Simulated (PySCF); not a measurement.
These compounds are isomers of formula C7H8NP.

A. `InChI=1S/C7H8NP/c1-3-4-8-5-7(2)9-6-8/h1,5-6H,4H2,2H3`
B. SMILES C=Cc1pccn1C=C
C. `c1(C)c(C=C)ncpc1`
D. SMILES c1cc(P2CC2)ccn1
E. `C/C=P/c1cccnc1`
F. `C=Cc1pcncc1C`

Spectrum 1. ¹H NMR (300 MHz, computed): δ 7.61 (m, 1H), 7.39 (m, 1H), 7.24 (m, 1H), 6.84 (m, 1H), 6.83 (m, 1H), 5.48 (m, 1H), 5.40 (m, 1H), 5.17 (m, 1H). ¹³C{¹H} NMR (computed): δ 175.6 (C), 138.1 (CH), 137.5 (CH), 133.7 (CH), 131.3 (CH), 119.8 (CH2), 108.1 (CH2).

Spectrum 2. ¹H NMR (300 MHz, computed): δ 10.50 (m, 1H), 8.94 (m, 1H), 7.78 (m, 1H), 7.35 (m, 1H), 5.84 (m, 1H), 2.47 (s, 3H). ¹³C{¹H} NMR (computed): δ 188.6 (CH), 183.2 (C), 156.9 (CH), 142.0 (CH), 133.9 (C), 125.5 (CH2), 21.8 (CH3).

Spectrum 3. ¹H NMR (300 MHz, computed): δ 8.78 (m, 2H), 7.56 (m, 2H), 1.14 (m, 4H). ¹³C{¹H} NMR (computed): δ 163.8 (C), 154.8 (CH), 133.0 (CH), 11.3 (CH2).

Spectrum 4. ¹H NMR (300 MHz, computed): δ 7.93 (m, 1H), 7.15 (m, 1H), 4.72 (d, 2H), 2.62 (m, 3H), 1.87 (t, 1H). ¹³C{¹H} NMR (computed): δ 160.8 (CH), 153.3 (C), 132.0 (CH), 84.0 (C), 81.7 (CH), 43.5 (CH2), 18.1 (CH3).

Spectrum 5. ¹H NMR (300 MHz, computed): δ 10.50 (m, 1H), 9.43 (m, 1H), 7.78 (m, 1H), 7.22 (m, 1H), 6.16 (m, 1H), 2.61 (s, 3H). ¹³C{¹H} NMR (computed): δ 187.2 (CH), 176.7 (CH), 154.9 (C), 139.3 (CH), 134.5 (C), 132.9 (CH2), 26.5 (CH3).

Spectrum 6. ¹H NMR (300 MHz, computed): δ 9.16 (m, 1H), 8.89 (m, 1H), 8.88 (d, 1H), 7.88 (m, 1H), 7.33 (m, 1H), 2.55 (m, 3H). ¹³C{¹H} NMR (computed): δ 216.7 (CH), 156.9 (CH), 154.8 (CH), 148.2 (C), 144.1 (CH), 127.2 (CH), 26.5 (CH3).

PySCF calculation with PBE0/pcSseg-1 with gauge-including orbitals and GFN2-xTB geometry; no solvent model, rapidly exchanging positions averaged, non-relativistic Hamiltonian, single conformer.

References, each an isolated molecule treated in the same way: ¹H (31.72 ppm) and ¹³C (186.93 ppm) against TMS. Splittings of carbon signals by F and P are missing where no couplings were computed. Where no couplings were computed, multiplicities follow the n + 1 count of equivalent neighbours, and m marks all less simple cases (inequivalent or close neighbours, rings, F or P nearby). Shifts are as computed. Against solution values, carbons near 30 ppm lie about +3 ppm off and those near 130 ppm about +5 ppm. Of 1211 compounds with measured shifts, 218 miss one by over three times the rms of a fit or turn the order of signals round; such compounds aren't used in these exercises.

Task: Which spectrum belongs to which compound?

Result: 1–B, 2–F, 3–D, 4–A, 5–C, 6–E.

- Spectrum 1 (B): 7 ¹³C signals; δC 138.1 is an alkene CH; δC 137.5 is an aromatic CH.
- Spectrum 2 (F): 7 ¹³C signals; δC 188.6 is an aromatic CH next to a ring nitrogen; δC 156.9 is an aromatic CH next to a ring nitrogen.
- Spectrum 3 (D): 4 ¹³C signals; δC 154.8 is an aromatic CH next to a ring nitrogen; δC 133.0 is an aromatic CH.
- Spectrum 4 (A): 7 ¹³C signals; δC 160.8 is an aromatic CH next to a ring nitrogen; δC 84.0 is an alkyne carbon.
- Spectrum 5 (C): 7 ¹³C signals; δC 187.2 is an aromatic CH next to a ring nitrogen; δC 139.3 is an alkene CH.
- Spectrum 6 (E): 7 ¹³C signals; δC 156.9 is an aromatic CH next to a ring nitrogen; δC 154.8 is an aromatic CH next to a ring nitrogen.

Run times: 6 timed runs behind this (PBE0/pcSseg-1 NMR shielding; inputs of 17 atoms) took 30 s to 1.9 min of wall time each (median 68 s), on one thread of Arm Neoverse V1 or Arm Neoverse V2 (where recorded). Some hosts were shared with other jobs, which can slow a run.
